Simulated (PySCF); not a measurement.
B(H)(F)2(OH2) (BF2H3O), SMILES FBF.O (of its parts, which are bonded in the computed structure), neutral, multiplicity 1.

Geometry: PBE-D3(BJ)/def2-SVP.

All values below come from PBE/def2-TZVPD run with PySCF.

Gas-phase values at a fixed geometry.

Computed frontier levels, gap, dipole moment and polarisability:
```json
{
  "highest_occupied_level": "-7.75 eV",
  "lowest_empty_level": "-1.43 eV",
  "orbital_gap": "6.32 eV",
  "dipole_moment": "3.45 D",
  "quadrupole, principal values (traceless, Buckingham form, about the centre of nuclear charge)": "-4.51, -2.05, 6.56 D·Å",
  "mean_static_polarisability": "28.3 bohr³ (4.20 Å³)",
  "polarisability_principal_values": "26.8, 27.5, 30.7 bohr³"
}
```
